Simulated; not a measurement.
The numbers below are computed, except where a source is named.
All-electron atom: neutral rubidium in [Ar] 3d10 4s2 4p4 5s1 4d2 (not the ground configuration). Code: a radial shooting solver on a logarithmic mesh with Libxc functionals. Model: Dirac Kohn-Sham, LDA (Slater exchange, Perdew-Wang correlation), spin-unpolarised, spherical densities, finite nucleus; open shells are shared between the two j in proportion to 2j + 1; Fermi nuclear charge, rms radius 4.2036 fm.

Unscreened Slater integrals over Kohn-Sham orbitals (eV). Large and small components are both included. Empty in this configuration: 5p1/2.

F0(4d5/2,4d5/2): 7.6240
F2(4d5/2,4d5/2): 3.5605
F4(4d5/2,4d5/2): 2.2379
F0(4d5/2,4d3/2): 7.6659
F2(4d5/2,4d3/2): 3.5812
G2(4d5/2,4d3/2): 3.5808
G4(4d5/2,4d3/2): 2.2511
F0(4d5/2,5s1/2): 6.3091
G2(4d5/2,5s1/2): 2.2273
F0(4d5/2,4p3/2): 9.7634
F2(4d5/2,4p3/2): 3.9658
G1(4d5/2,4p3/2): 4.4644
G3(4d5/2,4p3/2): 2.6573
F0(4d5/2,5p1/2): 5.0513
G3(4d5/2,5p1/2): 1.0755
F0(4d3/2,4d3/2): 7.7083
F2(4d3/2,4d3/2): 3.6026
F0(4d3/2,5s1/2): 6.3306
G2(4d3/2,5s1/2): 2.2093
F0(4d3/2,4p3/2): 9.8453
F2(4d3/2,4p3/2): 4.0274
G1(4d3/2,4p3/2): 4.5577
G3(4d3/2,4p3/2): 2.7129
F0(4d3/2,5p1/2): 5.0623
G1(4d3/2,5p1/2): 1.5868
F0(5s1/2,5s1/2): 5.6923
F0(5s1/2,4p3/2): 7.2070
G1(5s1/2,4p3/2): 0.53028
F0(5s1/2,5p1/2): 4.7674
G1(5s1/2,5p1/2): 2.8659
F0(4p3/2,4p3/2): 14.916
F2(4p3/2,4p3/2): 7.7989
F0(4p3/2,5p1/2): 5.4847
G2(4p3/2,5p1/2): 0.25098
F0(5p1/2,5p1/2): 4.2151

Timing: the calculation behind this took 0.13 s of wall time on one thread (processor not recorded).
